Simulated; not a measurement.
The numbers below are computed, except where a source is named.
Bh4+, 103 electrons, occupied as [Rn] 5f14 6d3.

Code: a radial shooting solver on a logarithmic mesh with Libxc functionals. Model: scalar-relativistic Kohn-Sham, r2SCAN, spin-unpolarised, spherical densities, finite nucleus; meta-GGA in the generalised Kohn-Sham scheme; Fermi nuclear charge, rms radius 5.97 fm (estimated from 0.836 A^(1/3) + 0.57 fm).

Energy parts (eV):
total: -1128774.04
kinetic: 1439801.90
electron-nucleus: -2955502.74
Hartree: 403897.63
exchange-correlation: -16970.82

Orbitals (lengths in bohr, moments of r in powers of bohr; <r^-3> diverges for s and p1/2):
| orbital | occ. | eigenvalue (eV) | <1/r> | <r^2> | <r^-3> | <r> |
|---|---|---|---|---|---|---|
| 1s | 2 | -170079.5 | 166.9 | 0.0001649 | - | 0.01069 |
| 2s | 2 | -33936.44 | 39.44 | 0.002411 | - | 0.04482 |
| 2p | 6 | -26307.52 | 29.47 | 0.002397 | 93310 | 0.04411 |
| 3s | 2 | -9021.394 | 14.23 | 0.01558 | - | 0.1164 |
| 3p | 6 | -6965.840 | 11.51 | 0.01807 | 24110 | 0.1246 |
| 3d | 10 | -5589.108 | 10.43 | 0.01534 | 2256 | 0.1146 |
| 4s | 2 | -2543.279 | 6.227 | 0.06988 | - | 0.2488 |
| 4p | 6 | -1875.295 | 5.200 | 0.08609 | 6859 | 0.2754 |
| 4d | 10 | -1348.291 | 4.666 | 0.09295 | 601.7 | 0.2845 |
| 4f | 14 | -841.0669 | 4.312 | 0.08550 | 140.3 | 0.2720 |
| 5s | 2 | -656.3482 | 2.908 | 0.2775 | - | 0.4983 |
| 5p | 6 | -439.0504 | 2.425 | 0.3650 | 1853 | 0.5705 |
| 5d | 10 | -251.5520 | 2.061 | 0.4778 | 141.3 | 0.6492 |
| 6s | 2 | -141.0430 | 1.282 | 1.235 | - | 1.053 |
| 6p | 6 | -86.0655 | 0.9947 | 1.912 | 332.0 | 1.308 |
| 5f | 14 | -78.8689 | 1.582 | 0.8018 | 21.69 | 0.8254 |
| 6d | 3 | -42.0467 | 0.7020 | 3.688 | 15.64 | 1.806 |
| 7s | 0 | -40.2538 | 0.5414 | 6.218 | - | 2.368 |
| 7p | 0 | -28.1339 | 0.4176 | 10.09 | 59.38 | 3.018 |
| 6f | 0 | -16.6359 | 0.3437 | 14.00 | 0.7259 | 3.523 |

The highest occupied level is 6d at -42.047 eV. For comparison, the ionisation energy in NIST's Atomic Spectra Database is 49.0 eV (semi-empirical). In exact Kohn-Sham theory the highest level is minus the ionisation energy, but local and semilocal functionals leave it too shallow, through self-interaction and a potential that decays too fast; potentials with the right tail come closer. Summed over all electrons, <r^2> = 46.85 bohr^2, which gives a Langevin (diamagnetic) susceptibility term of -37.1 x 10^-6 cm^3/mol. The density falls to 0.001 e/bohr^3 at r = 3.39 bohr.

Beside tabulated values, note that spin-unpolarised runs miss the spin-polarisation part of the exchange energy of open shells, and scalar-relativistic runs lack spin-orbit coupling.

The run behind this took 0.27 s of wall time on one thread (processor not recorded).
